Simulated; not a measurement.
The gradient vanishes at this geometry of O3Si.

```xyz
4

Si    -0.3304     0.0000    -0.8637
O      0.9904     0.0000    -1.6497
O     -0.8492     0.0000     0.8357
O      0.1892     0.0000     1.6776
```
Charge 0, spin multiplicity 1.

**Question.** Minimum or saddle, according to PBE-D3(BJ)/def2-TZVP, restricted as run?

**Answer.** First-order saddle, 95i cm⁻¹. Harmonic wavenumbers (cm⁻¹): 95i, 156, 252, 538, 1022, 1158. The lowest imaginary mode moves mainly O3, Si1, O2, O4. Stepping along it and relaxing lowers the energy by 0.241 eV: the network is kept, and the end is a trans-bent chain O–Si–O–O, SMILES O=[Si]=[O+][O-] (that point against this one: O–Si 1.54/1.71 against 1.54/1.78 Å; sorted bond angles differing by up to 29°; O–O–Si–O torsions 180° against 0°), and the point group is then Cs (minimum). The finite-difference Hessian keeps the D3 coordination weights fixed. Another start of this set ends 2.01 eV lower than the final point (planar, 3 bonds (3 O with 1 neighbour, 1 Si with 3 neighbours); D3h). The multiplicity was held at 1; other spin states were not compared, and one may lie lower.
